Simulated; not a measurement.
Initial-state core-level shifts of the nobelium ion No+ when its valence configuration changes from [Rn] 5f14 7s1. Calculated with a radial shooting solver on a logarithmic mesh with Libxc functionals: Dirac Kohn-Sham, PBE, spin-unpolarised, spherical densities, finite nucleus; open shells are shared between the two j in proportion to 2j + 1; Fermi nuclear charge, rms radius 5.9 fm (estimated from 0.836 A^(1/3) + 0.57 fm). Shifts are changes of the shell-averaged eigenvalues in eV (positive: less bound); the change of the density at the nucleus, which sets a Mossbauer isomer shift, is in e/bohr^3, on a base of 1.449e+07.

\begin{tabular}{lrrrrr}
valence & 2s & 3p & 3d & 5s & density at nucleus \\ \hline
5f13.5 7s1.5 & -3.490 & -3.634 & -3.633 & -3.607 & +352 \\
5f13 7s1 7p1 & -8.963 & -9.255 & -9.253 & -9.181 & +343 \\
5f13.5 6d0.5 7s1 & -2.983 & -3.133 & -3.130 & -3.100 & +133 \\
5f13 6d1 7s1 & -6.001 & -6.321 & -6.313 & -6.234 & +274 \\
5f14 7p1 & -1.790 & -1.775 & -1.774 & -1.782 & -371 \\
5f13 7s2 & -7.197 & -7.500 & -7.498 & -7.422 & +752 \\
5f12 6d2 7s1 & -12.178 & -12.888 & -12.870 & -12.622 & +575 \\
5f12 7s1 7p2 & -18.552 & -19.202 & -19.199 & -18.938 & +751 \\
5f12 7p3 & -20.142 & -20.782 & -20.778 & -20.519 & +219 \\
\end{tabular}

Timing: 10 timed runs behind this needed 0.22 to 0.25 s of wall time each (median 0.23 s), on one thread (processor not recorded).
